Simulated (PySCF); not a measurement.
One of the candidates below gave these computed data.

All candidates are C3H11NSi2.

| technique | computed result |
| --- | --- |
| Valence photoelectron | vertical ionisation energy: 9.35 eV [ΔSCF wB97X-D/def2-SVPD] |
| NMR, other nuclei | isotropic shieldings of nuclei other than C and H, by class: 259 (1 N), 368 (1 Si), 386 (1 Si) ppm [GIAO PBE/pcSseg-1] |
| Dipole | 0.90 D [wB97X-D/def2-SVPD] |
| 1H NMR | chemical shifts (computed TMS as zero) by class: 6.05 (1 H), 5.80 (1 H), 4.92 (2 H), 4.91 (3 H), 1.88 (3 H), -0.48 (1 H) ppm [GIAO PBE/pcSseg-1] |
| Triplet | lowest triplet excitation (Tamm–Dancoff): 4.31 eV [TDA wB97X-D/def2-SVPD] |
| 13C NMR | chemical shifts (computed TMS as zero) by class: 152.6 (1 C), 133.7 (1 C), 23.3 (1 C) ppm [GIAO PBE/pcSseg-1] |
| UV, strongest line | among the 10 lowest singlet transitions: S3 at 6.99 eV (177 nm, f = 0.298) [TDDFT wB97X-D/def2-SVPD] |
| Rotational structure | rotational constants A, B, C: 4.491, 1.137, 0.996 GHz [PBE0-D3(BJ)/def2-SVP] |
| XPS | Si2p3/2 106.6, Si2p3/2 107.0, C1s 289.9, C1s 289.9, C1s 290.7, N1s 404.1, Si1s 1846.5, Si1s 1846.9 eV [ΔSCF SCAN, pcX-2 on the ionised atom, pcseg-1 elsewhere, spin-free X2C, 2p3/2 from a spin–orbit splitting computed afterwards within the 2p shell] |

Gas-phase values; electronic properties from PySCF, density fitting. Levels stand in brackets. Geometry: PBE0-D3(BJ)/def2-SVP, one conformer, isolated molecule. NMR classes are plain means over equivalent atoms (diastereotopic ones count apart unless rotation or inversion swaps them), as if these changed places fast.

**Question.** Which candidate is it?
A. `C=C(C)[SiH2]N[SiH3]`
B. `CN[SiH]1C[SiH2]C1`
C. `CNC1[SiH2]C[SiH2]1`
D. `N[Si@@H]([SiH3])C1CC1`

**Answer.** A. It is `C=C(C)[SiH2]N[SiH3]`. Numbering: `[CH2:1]=[C:2]([CH3:3])[SiH2:4][NH:5][SiH3:6]`. Its formula, C3H11NSi2, gives 1 degree of unsaturation: 0 rings and 1 π bond in the structure found. 3 carbons fall into 3 classes; from least to most shielded: fully substituted alkene carbon [C2] (152.6 ppm), terminal =CH2 carbon [C1] (133.7 ppm), allylic carbon [C3] (23.3 ppm). Hydrogen classes from least to most shielded: 1 H on a terminal =CH2 carbon, C1 (6.05 ppm), 1 H on a terminal =CH2 carbon, C1 (5.80 ppm), 2 H on an SiH2 silicon, Si4 (4.92 ppm), 3 H on an SiH3 silicon, Si6 (4.91 ppm), 3 H on an allylic carbon, C3 (1.88 ppm), 1 H on a nitrogen bridging silicon atoms, N5 (-0.48 ppm). The other shieldings belong to: 259 ppm, nitrogen bridging silicon atoms [N5]; 368 ppm, SiH2 silicon [Si4]; 386 ppm, SiH3 silicon [Si6]. The core levels belong to: Si2p3/2 106.6 eV, SiH2 silicon [Si4]; Si2p3/2 107.0 eV, SiH3 silicon [Si6]; C1s 289.9 eV, terminal =CH2 carbon [C1]; C1s 289.9 eV, fully substituted alkene carbon [C2]; C1s 290.7 eV, allylic carbon [C3]; N1s 404.1 eV, nitrogen bridging silicon atoms [N5]; Si1s 1846.5 eV, SiH2 silicon [Si4]; Si1s 1846.9 eV, SiH3 silicon [Si6]. The hole state at 289.9 eV has ⟨S²⟩ = 0.85 against 0.75, so that value is less sure. The first electron is taken from the HOMO, whose largest Löwdin shares are 0.47 on the nitrogen bridging silicon atoms, 0.10 on the SiH3 silicon, 0.09 on the SiH2 silicon and 0.09 on the fully substituted alkene carbon. The optimised geometry has point group C1 and is an asymmetric top.

The others, at the same levels:
- `CNC1[SiH2]C[SiH2]1` fails: its computed core binding energies are Si2p3/2 106.3 (×2), C1s 289.6, C1s 290.1, C1s 291.2, N1s 404.7, Si1s 1846.1 (×2) eV, rotational constant A is 3.721 GHz (against 4.491 GHz) and smallest rotational constant is 1.234 GHz (against 0.996 GHz).
- `N[Si@@H]([SiH3])C1CC1` fails: its computed core binding energies are Si2p3/2 106.2, Si2p3/2 106.2, C1s 289.9, C1s 290.4, C1s 290.4, N1s 404.5, Si1s 1845.9, Si1s 1846.1 eV, lowest triplet excitation (Tamm–Dancoff) is 6.07 eV (against 4.31 eV) and strongest line among the 10 lowest singlet transitions is S7 at 7.88 eV (157 nm, f = 0.190) (against S3 at 6.99 eV).
- `CN[SiH]1C[SiH2]C1` fails: its computed core binding energies are Si2p3/2 106.3, Si2p3/2 106.3, C1s 289.3 (×2), C1s 291.5, N1s 404.2, Si1s 1846.1, Si1s 1846.2 eV, rotational constant A is 4.791 GHz (against 4.491 GHz) and smallest rotational constant is 1.237 GHz (against 0.996 GHz).

Each candidate is one conformer, not necessarily the lowest. The conformers computed, where there is a choice (atom-mapped SMILES and torsion angles):
- `[CH2:1]=[C:2]([CH3:3])[SiH2:4][NH:5][SiH3:6]`: C1–C2–Si4–N5 -2°, C2–Si4–N5–Si6 -83°
- `[CH3:1][NH:2][CH:3]1[SiH2:4][CH2:5][SiH2:6]1`: C1–N2–C3–Si4 -173°
- `[NH2:1][Si@@H:2]([SiH3:3])[CH:4]1[CH2:5][CH2:6]1`: N1–Si2–C4–C5 -47°, H–N1–Si2–Si3 27°, H–N1–Si2–Si3 166°
- `[CH3:1][NH:2][SiH:3]1[CH2:4][SiH2:5][CH2:6]1`: C1–N2–Si3–C4 -165°

Timing: 10 timed runs behind this (inputs of 17 atoms) took 30 s to 3.7 min of wall time each (median 1.7 min), on one thread (processor not recorded). Of these: PBE/pcSseg-1 NMR shielding, 30 s; PBE0-D3(BJ)/def2-SVP geometry optimisation (3 runs), 51 s to 3 min each; TDDFT wB97X-D/def2-SVPD (2 runs), 2.5 to 3.7 min each. Each time covers all that its run computed.
